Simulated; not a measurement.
Start from `C[C](=O)[GaH][SiH3]` and change one atom or group to get `C[C](=O)[SnH3]`.

PBE0-D4/def2-TZVP geometries, multiplicity 1. Each molecule was computed in one conformer, which needn't be the lowest.

Elements past krypton have def2 core potentials. Scalar relativity is left out up to krypton.

| property | `C[C](=O)[GaH][SiH3]` |
| --- | --- |
| HOMO–LUMO gap (PBE/def2-TZVPP) / eV | 2.97 |
| HOMO–LUMO gap (ωB97M-V/def2-TZVPP) / eV | 8.78 |
| HOMO energy (B3LYP/def2-TZVPP) / eV | -6.38 |
| HOMO–LUMO gap (B3LYP/def2-TZVPP) / eV | 4.48 |
| size of the dipole moment (B3LYP/def2-TZVPP) / D | 2.61 |
| HOMO energy (PBE0/def2-TZVPP) / eV | -6.56 |

(1) Give the same properties after the change, and the shifts. (Best estimate.)

Answers

(1) The calculation gave: 
| property | `C[C](=O)[SnH3]` | shift |
| --- | --- | --- |
| HOMO–LUMO gap (PBE/def2-TZVPP) / eV | 3.21 | 0.24 |
| HOMO–LUMO gap (ωB97M-V/def2-TZVPP) / eV | 10.04 | 1.26 |
| HOMO energy (B3LYP/def2-TZVPP) / eV | -6.50 | -0.12 |
| HOMO–LUMO gap (B3LYP/def2-TZVPP) / eV | 5.19 | 0.71 |
| size of the dipole moment (B3LYP/def2-TZVPP) / D | 2.31 | -0.30 |
| HOMO energy (PBE0/def2-TZVPP) / eV | -6.68 | -0.12 |

With PBE0 the HOMO falls by 0.12 eV and the LUMO rises by 0.62 eV, so the gap widens by about 0.74 eV. PBE moves the HOMO by -0.05 eV and ωB97M-V by -0.12 eV. Dipoles are sizes alone; their direction can turn.

Positive LUMOs are unbound, so they and the gaps depend on the basis.

B3LYP here is the variant with VWN-RPA as its local correlation; programs differ in this.

Wall times of runs on species here (10 to 12 atoms): PBE0-D4/def2-TZVPP single point (2 runs), 2.7 to 4.4 s each; B97M-V/def2-TZVPP single point, 13 s; wB97M-V/def2-TZVPP single point (2 runs), 11 to 16 s each; PBE0-D4/def2-TZVP relaxation (2 runs), 1.8 to 2.1 min each; PBE0-D4/def2-TZVP vibrational analysis, 4 min. They ran on 4 threads of Arm Neoverse V1 or Arm Neoverse V2. The hosts were shared, and the program was a development build.
